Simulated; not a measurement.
Consider the ligand exchange at the Al–Te bond: `[SiH3][CH2][AlH][TeH]` + HCl → `[SiH3][CH2][AlH][Cl]` + H₂Te.

Calculated with an electronic-structure code (gas phase, PBE0-D4/def2-TZVP geometries, no zero-point term in ΔE). CBS: MP2 limit from def2 TZ/QZ plus the TZ coupled-cluster correction, frozen cores. This one scheme is used for every species. Functionals use def2-TZVPP. Elements past krypton have def2 core potentials. For Te outer-core shells are correlated without core-valence functions, which leaves a few kJ/mol of doubt a bond. Each species was taken in one conformer, which may not be the lowest.

```json
{"level": "r2SCAN", "ΔE (kJ/mol)": "-47.4"}
{"level": "HF/def2-QZVPP", "ΔE (kJ/mol)": "-60.0"}
{"level": "MP2/def2-QZVPP", "ΔE (kJ/mol)": "-38.2"}
{"level": "HF/CBS(def2)", "ΔE (kJ/mol)": "-60.1"}
```

Problem. What does CCSD(T)/CBS give? (Best estimate.)

Solution. Computed: -40.6 kJ/mol. The listed levels differ from it by -6.8, -19.4, 2.4, -19.5 kJ/mol.

Largest T1 diagnostic among the species: 0.011.

The D4 term adds +6.0 kJ/mol with B3LYP and +3.5 kJ/mol with PBE0; it sums over pairs of atoms, weighted by their polarisabilities, and B3LYP, whose exchange is more repulsive, gets the larger term. In def2-TZVPP, CCSD(T) changes the Hartree–Fock value by +15.8 kJ/mol (the triples alone add +2.9 kJ/mol) and MP2 changes it by +19.7 kJ/mol.

B3LYP here is the variant with VWN-RPA as its local correlation; programs differ in this.

CCSD(T)/CBS has its own doubt, a few kJ/mol and more with outer-core shells, so smaller differences from it don't rank the levels.

Wall-clock times of runs on species here (2 to 11 atoms): PBE0-D4/def2-TZVP vibrational analysis (3 runs), 1.5 s to 5.2 min each on 2 threads; CCSD(T)/def2-TZVPP single point (4 runs), 0.25 s to 6.2 min each on 2 to 4 threads. They ran on Arm Neoverse V1 or Intel Xeon Platinum 8259CL (where recorded). Some hosts were shared, so the times are rough. The program was a development build.
